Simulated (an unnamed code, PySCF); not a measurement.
Molecule: MgCl, net charge 1, singlet state. SMILES: [Mg+][Cl]
Geometry from a B3LYP-D3(BJ)/def2-TZVP (unnamed code) optimisation:
```xyz
2

Mg     0.0000     0.0000    -1.2414
Cl     0.0000     0.0000     0.8763
```
Charge +1, spin multiplicity 1.

Property: vertical ionisation energy (to the doublet state of charge +2; each state is the SCF solution reached for its spin), in eV. Cores are frozen in MP2, double hybrids, RPA and coupled cluster. Open shells: UHF or UKS. Spin-orbit coupling is left out. Non-relativistic. 

```json
[
 {"level": "HF/def2-TZVPPD", "program": "unnamed code", "vertical ionisation energy (eV)": "15.25"},
 {"level": "HF/def2-QZVPPD", "program": "unnamed code", "vertical ionisation energy (eV)": "15.24"},
 {"level": "M06-2X/def2-TZVPD", "program": "PySCF", "vertical ionisation energy (eV)": "16.67"},
 {"level": "CAM-B3LYP/def2-TZVPD", "program": "unnamed code", "vertical ionisation energy (eV)": "16.70"},
 {"level": "RI-MP2/def2-TZVPPD", "program": "unnamed code", "vertical ionisation energy (eV)": "16.50"},
 {"level": "RI-MP2/def2-QZVPPD", "program": "unnamed code", "vertical ionisation energy (eV)": "16.60"}
]
```

For comparison, minus the highest occupied orbital energy (PySCF): 13.17 eV at TPSSh/def2-TZVPD, 12.48 eV at M06-L/def2-TZVPD, 15.16 eV at M06-2X/def2-TZVPD.
